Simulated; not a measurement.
Reaction (ligand exchange at a Zn–C bond): `C#[C][Zn][F]` + CH₃OH → `C[O][Zn][F]` + `C#C`

Program: an electronic-structure code. Geometries: PBE0-D4/def2-TZVP. ΔE: electronic, gas phase. CCSD(T)/CBS adds triple-zeta CCSD(T) − MP2 to the extrapolated MP2 energy (def2 sets, frozen cores). This one scheme is used for every species. Functionals use def2-TZVPP. HSE06 is defined as in plane-wave codes. Scalar relativity is left out up to krypton. One conformer a species, not always the lowest.

```tsv
level	ΔE (kJ/mol)
r2SCAN0-D4	32.8
HSE06	34.5
LC-ωPBE	31.3
MP2/def2-QZVPP	26.0
```

Question: What does CCSD(T)/CBS give? (Estimate.)

Answer: Computed: +23.7 kJ/mol. The listed levels differ from it by 9.1, 10.8, 7.6, 2.3 kJ/mol.

Largest T1 diagnostic among the species: 0.017.

From PBE to PBE0 (25 % exact exchange), in def2-TZVPP and without D4, ΔE moves by +4.2 kJ/mol. Leaving LDA and LC-ωPBE aside and taking each functional with its dispersion term where it has one, the values, not all of them listed here, spread over 13.3 kJ/mol, from BLYP-D4 to PBE-QIDH.

CCSD(T)/CBS has its own doubt, a few kJ/mol, so smaller differences from it don't rank the levels.

Wall times of runs on species here (4 to 7 atoms): BLYP-D4/def2-TZVPP single point (4 runs), 0.35 to 32 s each; CCSD(T)/def2-QZVPP single point (2 runs), 10 to 87 s each. They ran on 2 threads of Arm Neoverse V1 (where recorded). Some hosts were shared, so the times are rough. The program was a development build.
